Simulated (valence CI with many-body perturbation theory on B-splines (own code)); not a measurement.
Og⁶⁷⁺ in brief

Calculated by configuration interaction combined with many-body perturbation theory (CI+MBPT): five valence electrons over a frozen Dirac-Fock core [Kr] 4d10, radial functions for each j: 7 s, 7 p, 7 d, 7 f, 4 g, 2 h, with the one-electron correlation potential Σ1, the two-electron term Σ2, the three-electron term Σ3, Breit, model QED; selected CI, second order for the rest, scaled by the run's own slope (own B-spline code, finite nucleus).

No measured spectrum was set against this ion. As an estimate, large intervals hold to a few tenths of a per cent, small ones and those within an open d or f shell to about a per cent. Among the levels kept, up to 980 cm⁻¹ of a level comes from second order outside the variational space, and about a tenth of that is noise between levels of different J, which matters for small intervals. Only levels of the ground parity were solved; by the run's estimate the other parity begins above the list, which can be wrong where configurations are misplaced. The start configuration was taken from a lighter ion of the sequence.

Levels are named by their leading jj configuration (3d3/2^4 stands for four electrons in 3d with j = 3/2), which in mixed levels can hold well under half, so a name can repeat and another be missing.

Rates and lifetimes use the calculated energies. Strong lines usually hold to 10 to 20 %, long lifetimes can be off by a factor of two.

Problem. What is the ground level?

Solution. (4f5/2^5) J=5/2, composition 33 % 4f5 4G° + 24 % 4f5 2F° + 12 % 4f5 6H°, g = 0.796.

Problem. Name the longest-lived excited levels whose lifetime is computed, and their main decay.

Solution. (4f5/2^4 4f7/2) J=11/2 at 498090 cm⁻¹ lives 40.3 ms, mostly by M1 to (4f5/2^4 4f7/2) J=9/2; (4f5/2^4 4f7/2) J=13/2 at 505400 cm⁻¹ lives 2.26 ms, mostly by M1 to (4f5/2^4 4f7/2) J=15/2. The lifetime of (4f5/2^4 4f7/2) J=15/2 is too uncertain to give, and may be longer. The lifetime of (4f5/2^3 4f7/2^2) J=21/2 is too uncertain to give, and may be longer.

Problem. What is the ionisation energy?

Solution. 4689.8 eV.

Problem. How well does LS coupling describe the low levels?

Solution. Among the lowest 20 levels the leading LS term, summed over configurations, holds 31 % on average. For single configurations the figures are 31 % in LS and 98 % in jj coupling. Terms mix most in the J = 5/2 level at 580110 cm⁻¹, where the leading one holds 21 %.

Run time: the run behind this took 4.1 min on one thread of Intel Xeon at 2.3 GHz. The host was shared with other jobs.
